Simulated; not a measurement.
Kinetic energies: the exact non-interacting value of the Kohn-Sham orbitals and orbital-free approximations, as 100 (|E| - |E exact|)/|E exact|, negative where the magnitude is too small. Species: Am [Rn] 5f7 7s2; Rg [Rn] 5f14 6d10 7s1; Li2+ 1s1. Method: non-relativistic Kohn-Sham, r2SCAN, spin-polarised, spherical densities, point nucleus; meta-GGA in the generalised Kohn-Sham scheme; computed with a radial shooting solver on a logarithmic mesh with Libxc functionals. Every spin shell is full or empty, so the densities are truly spherical. Functionals are evaluated on that one density, not self-consistently.

| functional | Am | Rg | Li2+ |
|---|---|---|---|
| exact (hartree) | 27695.5 | 40075.5 | 4.50016 |
| Thomas-Fermi | -4.35 | -4.14 | -8.34 |
| von Weizsacker | -66.58 | -68.30 | 0.00 |
| TF + vW | +29.07 | +27.56 | +91.66 |
| TF + vW/9 | -0.63 | -0.62 | +2.77 |
| TF + vW/5 | +2.34 | +2.20 | +11.66 |
| LC94 | +0.05 | +0.05 | +2.27 |
| APBEK | +0.07 | +0.06 | +2.11 |
| revAPBEK | +0.19 | +0.17 | +3.00 |
| Perdew 92 | -0.63 | -0.61 | +2.79 |
| Thakkar | -0.80 | -0.85 | +2.46 |
| Pearson | -0.77 | -0.74 | -2.31 |
| LKT | +14.94 | +14.09 | +62.62 |
| PG1 | +11.63 | +10.95 | +55.30 |
| DePristo-Kress | -0.18 | -0.19 | +2.94 |
| Ernzerhof | -0.44 | -0.44 | +6.69 |

Time and hardware: 3 timed runs behind this needed 0.06 to 0.76 s of wall time each, on one thread (processor not recorded).
